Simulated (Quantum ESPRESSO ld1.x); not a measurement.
Ac, 89 electrons, occupied as [Rn] 6d0.5 7s2 7d0.5 (fractional occupations, a model configuration). Calculated with ld1.x of Quantum ESPRESSO 7.5: scalar-relativistic Kohn-Sham, LDA (Slater exchange, Perdew-Wang correlation), spin-polarised, spherical densities, point nucleus; open shells are filled with parallel spins first.

X-ray form factor f0, the Fourier transform of the density (f0(0) = 89):

| sin(theta)/lambda (1/angstrom) | f0 (electrons) |
|---|---|
| 0.05 | 86.809 |
| 0.1 | 82.994 |
| 0.15 | 78.623 |
| 0.2 | 74.333 |
| 0.25 | 70.226 |
| 0.3 | 66.364 |
| 0.4 | 59.502 |
| 0.5 | 53.642 |
| 0.6 | 48.532 |
| 0.8 | 40.176 |
| 1 | 33.847 |
| 1.25 | 27.729 |
| 1.5 | 22.937 |
| 2 | 16.789 |

Cost: the calculation behind this needed 1.7 s on one thread (processor not recorded).
